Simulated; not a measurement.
## One reagent, a row of partners

Four-centre ligand exchange: HBr meets different compounds of Al. Each row is one chosen step, not always the lowest open to these reactants.

Gas-phase electronic energies, without zero-point energy, by CCSD(T) at an estimated basis limit (MP2 extrapolated from triple and quadruple zeta, plus CCSD(T) − MP2 in triple zeta); the program, def2-TZVPP and QZVPP, frozen cores, on PBE0-D4/def2-TZVP structures. Extrapolation: Hartree–Fock as exp(−7.88 √X), correlation as X^−2.97. All energies, in kcal/mol, count from the separated reactants, without counterpoise correction; the start and end structures are the complexes reached by relaxing down from the saddle, and deeper ones may exist. Brackets give SMILES, or, where every atom is bracketed, only which atoms are joined. Steps whose reference was doubtful or whose search ended elsewhere are left out.

| reactants | products | broken | formed | start structure | saddle | end structure | saddle by PBE-D4/TZ |
| --- | --- | --- | --- | --- | --- | --- | --- |
| CH₅AlO ([CH3][AlH][OH]) + HBr | CH₄AlBrO ([CH3][Al]([OH])[Br]) + H₂ | Al–H, Br–H | Al–Br, H–H | -5.04 | -1.44 | -38.98 | -5.91 |
| CH₄AlCl ([CH3][AlH][Cl]) + HBr | CH₃AlBrCl ([CH3][Al]([Cl])[Br]) + H₂ | Al–H, Br–H | Al–Br, H–H | -7.55 | -1.80 | -37.79 | -6.74 |
| AlHF₂ ([F][AlH][F]) + HBr | AlBrF₂ ([F][Al]([F])[Br]) + H₂ | Al–H, Br–H | Al–Br, H–H | -8.65 | ? | -35.09 | -4.13 |

(1) What is the height of the saddle for AlHF₂ ([F][AlH][F]) + HBr? (Judge from chemistry; the value comes from the calculation.)

(2) How do the PBE-D4 saddles lie against the coupled-cluster estimate?

T1 diagnostic: at most 0.013. The filled d shells of Br are correlated in sets not built for that, so values that involve them are less sure.

For scale, one of the runs: CCSD(T)/def2-TZVPP, 236 basis functions, launched by `dft run in.yaml --threads 8 --pin off --events-out ev --progress --plain --max-ram 19148MiB`. Hardware: 8 CPU threads of an Intel Xeon Platinum 8375C, shared host. Wall time 70 s; peak host memory 4.3 GiB.

## Answers

(1) Computed: 1.84 kcal/mol relative to the separated reactants, the highest of the series; above its start structure the barrier is 1.84 − (-8.65) ≈ 10.49 kcal/mol.

(2) All lower, by 4.47 to 5.97 kcal/mol.
